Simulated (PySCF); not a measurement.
Job file and geometry (Å, from GFN2-xTB) of an NMR shielding run on `CC[C@@](C)([SiH3])[C@@](C)(F)Cl`, C6H14ClFSi, GIAO PBE0/pcSseg-1 NMR shielding, non-relativistic, gas phase (PySCF 2.14.0, density-fitted response routines); density fitting, a coarse starting grid and PySCF grid level 2 are the driver's defaults:

```
$ OMP_NUM_THREADS=1 python probes_run.py task.json out

{"job": {"kind": "nmr", "xc": "PBE0", "basis": "pcSseg-1"}, "charge": 0, "multiplicity": 1}
C      1.903928    -1.310374    -0.881563
C      1.414898    -0.643412     0.396875
C      0.118132     0.180734     0.276954
C     -0.163383     0.767885     1.664753
Si     0.373965     1.621314    -0.981352
C     -1.070710    -0.670677    -0.160448
C     -2.434251    -0.008016    -0.060552
F     -0.910199    -1.061098    -1.470742
Cl    -1.167875    -2.217949     0.780327
H      1.211830    -2.074582    -1.221767
H      2.028970    -0.580288    -1.678537
H      2.865737    -1.785020    -0.696961
H      2.195353     0.033197     0.754848
H      1.279427    -1.409239     1.165140
H     -0.996583     1.465646     1.653400
H     -0.382963    -0.025773     2.378564
H      0.714687     1.304654     2.016722
H     -0.581096     2.685734    -0.653172
H      0.173052     1.193300    -2.359864
H      1.730434     2.127406    -0.773267
H     -2.718853     0.134023     0.976356
H     -2.417883     0.949501    -0.576117
H     -3.171372    -0.649982    -0.539517
```

Question: Write the output of this run.

Answer: 
```
coarse grid: 19536 points
cycle   1  E = -1085.7157390408  dE =  7.758e-01  |g| = 6.650e-01  |ddm| = 4.124e+00
cycle   2  E = -1085.6537455718  dE =  6.199e-02  |g| = 9.174e-01  |ddm| = 1.115e+00
cycle   3  E = -1085.8091228408  dE = -1.554e-01  |g| = 1.011e-01  |ddm| = 6.657e-01
cycle   4  E = -1085.8110777909  dE = -1.955e-03  |g| = 3.859e-02  |ddm| = 1.202e-01
cycle   5  E = -1085.8114003564  dE = -3.226e-04  |g| = 8.145e-03  |ddm| = 4.381e-02
cycle   6  E = -1085.8114153793  dE = -1.502e-05  |g| = 2.646e-03  |ddm| = 1.196e-02
cycle   7  E = -1085.8114169663  dE = -1.587e-06  |g| = 4.716e-04  |ddm| = 2.772e-03
final grid: 177736 points
cycle   8  E = -1085.8734941334  dE = -9.591e-05  |g| = 9.990e-03  |ddm| = 5.363e-02
cycle   9  E = -1085.8734828840  dE =  1.125e-05  |g| = 1.219e-02  |ddm| = 1.967e-02
cycle  10  E = -1085.8735172781  dE = -3.439e-05  |g| = 1.867e-03  |ddm| = 1.164e-02
cycle  11  E = -1085.8735178740  dE = -5.958e-07  |g| = 4.343e-04  |ddm| = 1.982e-03
cycle  12  E = -1085.8735179112  dE = -3.723e-08  |g| = 8.061e-05  |ddm| = 3.312e-04
cycle  13  E = -1085.8735179125  dE = -1.297e-09  |g| = 2.785e-05  |ddm| = 1.132e-04
cycle  14  E = -1085.8735179127  dE = -1.803e-10  |g| = 6.514e-06  |ddm| = 3.335e-05
converged SCF energy = -1085.8735179127

GIAO shielding tensors (ppm)
atom      isotropic    diamagn.    paramagn.     s11        s22        s33       span
  0 C      171.122     247.356     -76.234    161.584    168.368    183.414     21.830
  1 C      148.506     246.400     -97.895    134.755    139.299    171.463     36.708
  2 C      146.366     251.396    -105.030    136.653    142.137    160.306     23.653
  3 C      161.011     247.723     -86.711    143.304    153.562    186.168     42.864
  4 Si     404.556     881.787    -477.231    366.713    382.752    464.203     97.490
  5 C       55.352     242.576    -187.224     30.926     53.802     81.327     50.401
  6 C      152.643     248.927     -96.284    134.116    141.899    181.913     47.797
  7 F      267.702     478.330    -210.629    184.728    281.412    336.964    152.236
  8 Cl     695.952    1148.662    -452.710    427.816    628.472   1031.567    603.751
  9 H       29.956      30.715      -0.760     24.518     31.298     34.051      9.533
 10 H       30.846      30.832       0.013     25.831     30.700     36.006     10.175
 11 H       30.655      28.251       2.404     25.616     27.098     39.251     13.635
 12 H       30.364      32.733      -2.369     25.415     29.659     36.017     10.602
 13 H       29.416      32.039      -2.622     26.131     29.328     32.790      6.659
 14 H       30.642      32.020      -1.378     26.455     28.433     37.037     10.582
 15 H       30.387      31.223      -0.836     25.935     29.803     35.421      9.486
 16 H       30.800      31.311      -0.511     26.559     28.393     37.447     10.888
 17 H       27.904      30.751      -2.847     24.179     26.371     33.162      8.983
 18 H       27.334      30.567      -3.233     23.566     25.985     32.451      8.884
 19 H       28.037      30.732      -2.695     24.330     26.201     33.580      9.250
 20 H       29.877      30.599      -0.722     26.303     28.381     34.947      8.644
 21 H       30.045      31.240      -1.195     24.624     29.782     35.728     11.104
 22 H       29.452      29.342       0.110     25.432     27.528     35.397      9.964
```

Question: Turn these shieldings into chemical shifts. Scale: 13C (σ = 186.93 ppm) and 29Si (σ = 349.16 ppm) and 1H (σ = 31.72 ppm) against TMS; 19F (σ = 170.95 ppm) against CFCl3; HCl for 35Cl (σ = 949.78 ppm) (reference shieldings calculated alike).

Answer: Averaging equivalent atoms: C 5: 131.6; C 2: 40.6; C 1: 38.4; C 6: 34.3; C 3: 25.9; C 0: 15.8; Si 4: -55.4; F 7: -96.8; Cl 8: 254; H 17/18/19: 3.96; H 13: 2.30; H 20/21/22: 1.93; H 12: 1.35; H 9/10/11: 1.23; H 14/15/16: 1.11 ppm. Unscaled 19F shifts against computed CFCl3 carry errors that often reach 10 to 50 ppm.

Size and cost of the density-fitted run: 237 basis functions, 2.1 min wall time on 1 thread of an Arm Neoverse N1, shared host; peak memory 1.1 GiB.
